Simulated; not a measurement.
The numbers below are computed, except where a source is named.
Db5+, 100 electrons, occupied as [Rn] 5f14.

Code: a radial shooting solver on a logarithmic mesh with Libxc functionals. Model: non-relativistic Kohn-Sham, r2SCAN, spin-unpolarised, spherical densities, point nucleus; meta-GGA in the generalised Kohn-Sham scheme; relativity is left out, which matters for an element this heavy.

Energy parts (hartree):
total: -35126.6184
kinetic: 35120.5720
electron-nucleus: -83150.2969
Hartree: 13443.5300
exchange-correlation: -540.4234

Orbitals (lengths in bohr, moments of r in powers of bohr; r(max) is where P^2 peaks; r(90%) holds 90 % of the orbital's charge):
orbital  occ.  eigenvalue (hartree)    r(max)  r(90%)       <r^4>      <r>
1s          2             -4863.945  0.009559  0.0256   1.925e-07  0.01439
2s          2             -869.4038   0.05151  0.0917  0.00002947  0.05992
2p          6             -844.6740   0.03982  0.0813  0.00001814  0.05046
3s          2             -230.6317    0.1380   0.215   0.0009090   0.1476
3p          6             -218.2025    0.1290   0.207   0.0007784   0.1396
3d         10             -194.9969    0.1001   0.185   0.0004835   0.1203
4s          2             -63.94938    0.2957   0.436     0.01585   0.3073
4p          6             -57.91564    0.2914   0.437     0.01587   0.3049
4d         10             -46.61260    0.2777   0.436     0.01543   0.2972
4f         14             -30.79393    0.2302   0.421     0.01321   0.2770
5s          2             -16.03480    0.5886   0.862      0.2459   0.6142
5p          6             -13.48514    0.6004   0.895      0.2840   0.6327
5d         10              -8.91074    0.6271   0.982      0.4062   0.6801
5f         14              -3.30389    0.6960    1.29       1.202   0.8390
6s          2              -3.85852     1.236    1.89       5.562    1.340
6p          6              -3.08342     1.328    2.07       7.943    1.457

The highest occupied level is 6p at -83.904 eV. Virial ratio -V/T = 2.00017. For comparison, the ionisation energy in NIST's Atomic Spectra Database is 86 eV (theoretical). In exact Kohn-Sham theory the highest level is minus the ionisation energy, but local and semilocal functionals leave it too shallow, through self-interaction and a potential that decays too fast; potentials with the right tail come closer.

Run time: the run behind this needed 0.13 s of wall time on one thread (processor not recorded).
